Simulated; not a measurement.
Species: Am LXV. Configuration: [Ar] 3d10 4s2 4p1 (the NIST ground configuration).

All-electron calculation, scalar-relativistic Kohn-Sham, PBEsol, spin-polarised, spherical densities, finite nucleus; open shells are filled with parallel spins first (spin-orbit coupling, left out, can overturn this in heavy ions); Fermi nuclear charge, rms radius 5.9048 fm. Program: a radial shooting solver on a logarithmic mesh with Libxc functionals.

Energy parts (hartree):
| part | energy |
|---|---|
| total | -26770.4970 |
| kinetic | 32491.9050 |
| electron-nucleus | -63072.6403 |
| Hartree | 4143.8593 |
| exchange-correlation | -333.6210 |

Orbitals (lengths in bohr, moments of r in powers of bohr; <r^-3> diverges for s and p1/2):
| orbital | occ. | eigenvalue (hartree) | <r^-3> |
|---|---|---|---|
| 1s up | 1 | -4756.178 | - |
| 1s down | 1 | -4756.116 | - |
| 2s up | 1 | -1018.987 | - |
| 2s down | 1 | -1018.952 | - |
| 2p up | 3 | -863.8756 | 54750 |
| 2p down | 3 | -863.8249 | 54750 |
| 3s up | 1 | -361.8362 | - |
| 3s down | 1 | -361.7802 | - |
| 3p up | 3 | -318.5199 | 14090 |
| 3p down | 3 | -318.4555 | 14090 |
| 3d up | 5 | -284.3488 | 1532 |
| 3d down | 5 | -284.2906 | 1532 |
| 4s up | 1 | -178.9220 | - |
| 4s down | 1 | -178.5953 | - |
| 4p up | 1 | -162.5744 | 5091 |
| 4p down | 0 | -162.2427 | 5095 |
| 4d up | 0 | -148.9675 | 553.5 |
| 4d down | 0 | -148.6546 | 554.5 |
| 5s up | 0 | -106.4877 | - |
| 5s down | 0 | -106.3273 | - |

The highest occupied level is 4p up at -4423.9 eV. Summed over all electrons, <r^2> = 0.6647 bohr^2, which gives a Langevin (diamagnetic) susceptibility term of -0.526 x 10^-6 cm^3/mol. Spin moment in Bohr magnetons: 1. The spin density at the nucleus is -127.30 e/bohr^3 (1s -68.24, 2s 19.27, 3s -3.35, 4s -74.98). For comparison, the ionisation energy in NIST's Atomic Spectra Database is 4733 eV (theoretical). In exact Kohn-Sham theory the highest level is minus the ionisation energy; the functional's error, spin-orbit coupling or QED terms that a run lacks, the filling of open shells and the uncertainty of a tabulated value can all part the two. The electron density at the nucleus is 8.756e+06 e/bohr^3 (large components only). The density falls to 0.001 e/bohr^3 at r = 0.70 bohr.

Cost: the calculation behind this took 0.18 s of wall time on one thread (processor not recorded).
